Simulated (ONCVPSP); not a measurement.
## Pseudopotential generation for N: ONCV, BLYP, scalar-relativistic.

The input file (ONCVPSP 4.0.1):

```
# ATOM AND REFERENCE CONFIGURATION
# atsym  z   nc   nv     iexc    psfile
  N 7.00    1    2  -106131      upf
#
#   n    l    f
    1    0    2.00
    2    0    2.00
    2    1    3.00
#
# PSEUDOPOTENTIAL AND OPTIMIZATION
# lmax
    2
#
#   l,   rc,      ep,       ncon, nbas, qcut
    0    0.80    0.00    4    8    6.40
    1    2.10    0.00    3    6    7.20
    2    1.75    0.08    4    8    5.90
#
# LOCAL POTENTIAL
# lloc, lpopt,  rc(5),   dvloc0
    4    5    0.75    0.00
#
# VANDERBILT-KLEINMAN-BYLANDER PROJECTORs
# l, nproj, debl
    0    2    1.90
    1    2    0.80
    2    2    1.00
#
# MODEL CORE CHARGE
# icmod, fcfact, rcfact
    3    5.00    1.35
#
# LOG DERIVATIVE ANALYSIS
# epsh1, epsh2, depsh
   -2.00    5.00    0.02
#
# OUTPUT GRID
# rlmax, drl
    6.00    0.01
#
# TEST CONFIGURATIONS
# ncnf
    4
# nvcnf
#   n    l    f
    2
    2    0    2.00
    2    1    2.00
#
    2
    2    0    2.00
    2    1    1.00
#
    2
    2    0    2.00
    2    1    0.00
#
    2
    2    0    1.00
    2    1    0.00
#
```

Command:

```bash
oncvpsp.x < N.dat > N.out
```

Resulting log (shortened: citation, most of the input echo, consistency checks and plot data are left out):

```
ONCVPSP  (Optimized Norm-Conservinng Vanderbilt PSeudopotential)
scalar-relativistic version 4.0.1

#   n    l    f        energy (Ha)
    1    0    2.00    -1.4162118E+01
    2    0    2.00    -6.7791755E-01
    2    1    3.00    -2.5958138E-01

Reference configufation results
  iterations    22
  all-electron total energy (Ha)   -5.45183085D+01

Begin loop to  construct optimized pseudo wave functions
and semi-local pseudopoentials for all angular momenta

   Wellstate for l =  0  n =  3
     eigenvalue =   1.2221
     asymptotic potential =   1.7221
     half-point radius =  2.3922

Calculating optimized projector #   1

 for l=   0

    Fraction of norm inside rc  0.180822
    Optimizing pswf for qcut=   6.41 a_B^-1,  ecut=  20.55 Ha
    Residual kinetic energy error=  6.95D-03 Ha

    Energy error per electron        Cutoff
         Ha          eV             Ha
         0.01000     0.27211       18.88
         0.00100     0.02721       55.60
         0.00010     0.00272      214.52
         0.00001     0.00027      264.66

Calculating optimized projector #   2

 for l=   0

    Fraction of norm inside rc  0.076889
    Optimizing pswf for qcut=   6.41 a_B^-1,  ecut=  20.55 Ha
    Residual kinetic energy error=  6.30D-03 Ha

    Energy error per electron        Cutoff
         Ha          eV             Ha
         0.01000     0.27211       17.78
         0.00100     0.02721      111.18
         0.00010     0.00272      341.06
         0.00001     0.00027      391.03

   Wellstate for l =  1  n =  3
     eigenvalue =   0.5404
     asymptotic potential =   1.0404
     half-point radius =  3.7935

Calculating optimized projector #   1

 for l=   1

    Fraction of norm inside rc  0.807413
    Optimizing pswf for qcut=   7.20 a_B^-1,  ecut=  25.93 Ha
    Residual kinetic energy error=  1.04D-07 Ha

    Energy error per electron        Cutoff
         Ha          eV             Ha
         0.01000     0.27211       12.47
         0.00100     0.02721       16.33
         0.00010     0.00272       19.40
         0.00001     0.00027       21.92

Calculating optimized projector #   2

 for l=   1

    Fraction of norm inside rc  0.197990
    Optimizing pswf for qcut=   7.20 a_B^-1,  ecut=  25.93 Ha
    Residual kinetic energy error=  3.27D-07 Ha

    Energy error per electron        Cutoff
         Ha          eV             Ha
         0.01000     0.27211       12.62
         0.00100     0.02721       16.83
         0.00010     0.00272       20.11
         0.00001     0.00027       22.62

   Wellstate for l =  2  n =  3
     eigenvalue =   0.0800
     asymptotic potential =   0.5800
     half-point radius = 21.9802

   Wellstate for l =  2  n =  4
     eigenvalue =   1.0800
     asymptotic potential =   1.5800
     half-point radius =  5.0199

Calculating optimized projector #   1

 for l=   2

    Fraction of norm inside rc  0.000483
    Optimizing pswf for qcut=   5.90 a_B^-1,  ecut=  17.43 Ha
    Residual kinetic energy error=  4.27D-08 Ha

    Energy error per electron        Cutoff
         Ha          eV             Ha
         0.01000     0.27211        0.20
         0.00100     0.02721        0.50
         0.00010     0.00272        2.01
         0.00001     0.00027        6.07

Calculating optimized projector #   2

 for l=   2

    Fraction of norm inside rc  0.128909
    Optimizing pswf for qcut=   5.90 a_B^-1,  ecut=  17.43 Ha
    Residual kinetic energy error=  3.06D-05 Ha

    Energy error per electron        Cutoff
         Ha          eV             Ha
         0.01000     0.27211        5.69
         0.00100     0.02721       10.80
         0.00010     0.00272       15.39
         0.00001     0.00027       20.06

Construct Vanderbilt / Kleinmman-Bylander projectors

B matrix Hermiticity error, ll=   0
   1   2    8.9646E-05

  Orthonormal projector coefficients  7.1651E+01  6.5383E+00

B matrix Hermiticity error, ll=   1
   1   2    2.9350E-05

  Orthonormal projector coefficients -1.6711E+00 -1.0279E+00

B matrix Hermiticity error, ll=   2
   1   2    5.3284E-07

  Orthonormal projector coefficients -5.6310E+00 -1.4976E+00

Model core correction analysis
  based on d2Exc/dn_idn_j

d2excae - all-electron derivatives

   -5.030822D-02   -4.266276D-02
   -4.266490D-02   -4.002594D-02

d2excps - pseudofunction derivatives with no core correction

   -4.987965D-02   -4.513842D-02
   -4.514001D-02   -4.178392D-02

rms 2nd derivative error    1.970354E-03

rmatch, rhocmatch    0.4748    4.5766

Teter function model core charge with specified parameters

d2excps - pseudofunction derivatives with core correction

   -4.930384D-02   -4.487106D-02
   -4.487240D-02   -4.165191D-02

rms 2nd derivative error    1.830452E-03

Pseudoatom total energy   -9.556395

Diagnostic tests using Vanderbilt-Kleinman-Bylander pseudopotentials
  1 or more projectors used as specified by nproj input data

   l    rcore       rmatch      e in        delta e   norm test  slope test

   0   0.8037126   0.8281151  -0.6779175  -0.0000047   1.0000382   1.0000188
   0   0.8037126   0.8281151   1.2220824   0.0000435   1.0002047   1.0002047

   1   2.1055991   2.1695296  -0.2595814  -0.0000012   1.0000223   1.0000250
   1   2.1055991   2.1695296   0.5404186  -0.0000046   1.0000689   1.0000689

   2   1.7596904   1.8131184   0.0800000   0.0000034   1.0000226   1.0000226
   2   1.7596904   1.8131184   1.0800000   0.0000100   1.0000512   1.0000512

 Testing for bound ghosts
   n   l    E NL Schr. Eq   E Basis Diag.   E Cutoff

   1   0       -0.677922       -0.534142    402.33

   2   1       -0.259583       -0.258954     34.85

 Testing for highly-localized positive-energy ghosts
       l    <radius>/rc     E Basis Diag.   E Cutoff

       0        0.831141      386.313042    402.33  WARNING - GHOST(+)

Test configuration 0

   n   l     f        eae           eps        diff
   1   0  2.0000  -14.16211772
   2   0  2.0000   -0.67791755   -0.67792223   -4.69D-06
   2   1  3.0000   -0.25958138   -0.25958257   -1.20D-06

    Total energies and differences
      AE_ref= -5.45183085D+01  AE_tst= -5.45183085D+01  dif=  0.00D+00
      PS_ref= -9.55639480D+00  PS_tst= -9.55639480D+00  dif= -1.07D-14
      PSP excitation error=  1.07D-14

Test configuration 1

   n   l     f        eae           eps        diff
   1   0  2.0000  -14.78650773
   2   0  2.0000   -1.18811479   -1.18621742    1.90D-03
   2   1  2.0000   -0.76016936   -0.75324345    6.93D-03

    Total energies and differences
      AE_ref= -5.45183085D+01  AE_tst= -5.40194685D+01  dif=  4.99D-01
      PS_ref= -9.55639480D+00  PS_tst= -9.06003818D+00  dif=  4.96D-01
      PSP excitation error=  2.48D-03

Test configuration 2

   n   l     f        eae           eps        diff
   1   0  2.0000  -15.60356332
   2   0  2.0000   -1.80283039   -1.79006600    1.28D-02
   2   1  1.0000   -1.38022640   -1.35005919    3.02D-02

    Total energies and differences
      AE_ref= -5.45183085D+01  AE_tst= -5.29583940D+01  dif=  1.56D+00
      PS_ref= -9.55639480D+00  PS_tst= -8.01572521D+00  dif=  1.54D+00
      PSP excitation error=  1.92D-02

Test configuration 3

   n   l     f        eae           eps        diff
   1   0  2.0000  -16.59646636
   2   0  2.0000   -2.50158463   -2.46238615    3.92D-02

    Total energies and differences
      AE_ref= -5.45183085D+01  AE_tst= -5.12253273D+01  dif=  3.29D+00
      PS_ref= -9.55639480D+00  PS_tst= -6.33474585D+00  dif=  3.22D+00
      PSP excitation error=  7.13D-02

Test configuration 4

psatom: WARNING lschvkbb convergence error n,l,iter=   2   1   4
ea(ii),et,emin,emax -2.831962E-01 -3.115158E-01 -3.115158E-01 -3.115158E-01
run_config: WARNING for fully non-local PS atom, stg. 1
 WARNING no output for configuration 5
```

The run took about 2.8 s on one core of a shared server CPU.
